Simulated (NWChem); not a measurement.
|  | SMILES | formula | geometry optimised at |
|---|---|---|---|
| A | O[Se]S | H2SeSO | PBE0/def2-SVP |
| B | O[Te]S | H2TeSO | PBE0/def2-SVP |
| C | [OH][Ca][SH] | CaH2SO | PBE0/def2-SVP |
| D | [SeH]B | BH3Se | PBE0/def2-SVP |

Q: Rank by vertical ionisation energy (ΔSCF), lowest first, as NWChem gives it at PBE/def2-SVP; def2 core potentials past Kr. Flexible species stand in one conformer each, which need not be the lowest.

A: C (8.12 eV), B (8.46 eV), A (8.99 eV), D (10.37 eV)
